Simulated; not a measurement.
`C/[C]([GaH2])=C\[S][AlH2]` + PH₃ → `[PH2][GaH2]` + `C/C=C\[S][AlH2]`  (ligand exchange at a Ga–C bond)

Program: an electronic-structure code. Geometries: PBE0-D4/def2-TZVP. ΔE: electronic, gas phase. CBS: MP2 limit from def2 TZ/QZ plus the TZ coupled-cluster correction, frozen cores. This one scheme is used for every species. Double bonds are as drawn, so ΔE can hold a change between cis and trans. DFT in def2-TZVPP. B3LYP here is the variant with VWN-RPA as its local correlation; programs differ in this. For Ga outer-core shells are correlated without core-valence functions, which leaves a few kJ/mol of doubt a bond. Scalar relativity is left out up to krypton. Each species was taken in one conformer, which may not be the lowest.

```
             level  ΔE (kJ/mol)  difference from CCSD(T)/CBS
            PBE-D4        -55.3                         -7.3
         r2SCAN-D4        -58.4                        -10.4
           ωB97X-V        -54.1                         -6.1
           ωB97M-V        -54.3                         -6.3
            B2PLYP        -51.3                         -3.3
             B3LYP        -55.0                         -7.0
SCS-MP2/def2-TZVPP        -45.4                          2.6
CCSD(T)/def2-TZVPP        -47.4                          0.6
     HF/def2-QZVPP        -57.1                         -9.1
    MP2/def2-QZVPP        -47.0                          1.0
       CCSD(T)/CBS        -48.0                            0
```

Largest T1 diagnostic among the species: 0.014.

From PBE to PBE0 (25 % exact exchange), in def2-TZVPP and without D4, ΔE moves by −3.2 kJ/mol. In def2-TZVPP, CCSD(T) changes the Hartree–Fock value by +9.6 kJ/mol (the triples alone add +1.5 kJ/mol) and MP2 changes it by +10.4 kJ/mol. The D4 term adds +8.8 kJ/mol with B3LYP and +5.1 kJ/mol with PBE0; it sums over pairs of atoms, weighted by their polarisabilities, and B3LYP, whose exchange is more repulsive, gets the larger term.

CCSD(T)/CBS has its own doubt, a few kJ/mol and more with outer-core shells, so smaller differences from it don't rank the levels.

Wall-clock times of runs on species here (4 to 14 atoms): PBE-D4/def2-TZVPP single point (4 runs), 0.7 to 3.2 s each on 2 to 4 threads, plus one NVIDIA H100 GPU for one of the runs; PBE0-D4/def2-TZVP vibrational analysis (3 runs), 8.5 to 81 s each on 2 threads, plus one NVIDIA H100 GPU for one of the runs. They ran on various AMD EPYC and Arm Neoverse processors (where recorded). Some hosts and some GPUs were shared with other jobs. The program was a development build.
